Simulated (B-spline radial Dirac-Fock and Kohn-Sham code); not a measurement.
Auger decay of the N2 hole in Lr⁷⁺

System: the Lr⁷⁺ ion, 1s2 2s2 2p6 3s2 3p6 3d10 4s2 4p6 4d10 4f14 5s2 5p6 5d10 5f10 6s2 6p6.

Input of the calculation (task.json; shells as n, l, electrons):

```json
{"items": [{
  "Z": 103,
  "q": 7,
  "cfg": [[1, 0, 2], [2, 0, 2], [2, 1, 6], [3, 0, 2], [3, 1, 6], [3, 2, 10], [4, 0, 2], [4, 1, 6], [4, 2, 10], [4, 3, 14], [5, 0, 2], [5, 1, 6], [5, 2, 10], [5, 3, 10], [6, 0, 2], [6, 1, 6]],
  "A": 266,
  "rrms": 5.9465,
  "do": ["binding", "quiet", "decay"],
  "holes": ["K", "L1", "L2", "L3", "M1", "M2", "M3", "M4", "M5", "N1", "N2", "N3", "N4", "N5", "N6", "N7"]
}]}
```

Run with: `python xray_run.py task.json out`

Calculated with a radial B-spline solver, using one-electron (LDA, Dirac) transition rates at Dirac-Fock energies. Kinetic energies are configuration averages from the vacuum level; the two-hole energies are estimated from single-hole states.

```
transition  kinetic energy (eV)  width (meV)  share (%)
   N2-N5N6                 4.66         1320       13.0
   N2-N5N7                28.98          335        3.3
   N2-N4O1                103.3          744        7.3
   N2-N3O4                121.9          186        1.8
   N2-N3O5                140.5          255        2.5
   N2-N4O2                195.5          627        6.2
   N2-N5O2                272.9          510        5.0
   N2-N4O3                315.7          615        6.0
   N2-N4O4                453.6          312        3.1
   N2-N6N7                461.0          203        2.0
   N2-N4O5                471.4          409        4.0
   N2-N4P1                575.8          163        1.6
   N2-N4O7                631.1          251        2.5
   N2-N6O2                710.4          441        4.3
   N2-N7O2                731.5          662        6.5
   N2-N7O4                989.5          335        3.3
```

Coster-Kronig rates are the weakest part of this model and often come out 1.5 to 2.5 times too large. Channels within a few eV of threshold rest on estimated energies and may be closed in reality. The listed channels hold 72 % of the non-radiative rate. Summed by principal shells, of 10.2 eV in all: NNO 65.8 %, NNN 18.8 %, NNP 8.3 %, NOO 5.9 %, NOP 1.1 %.
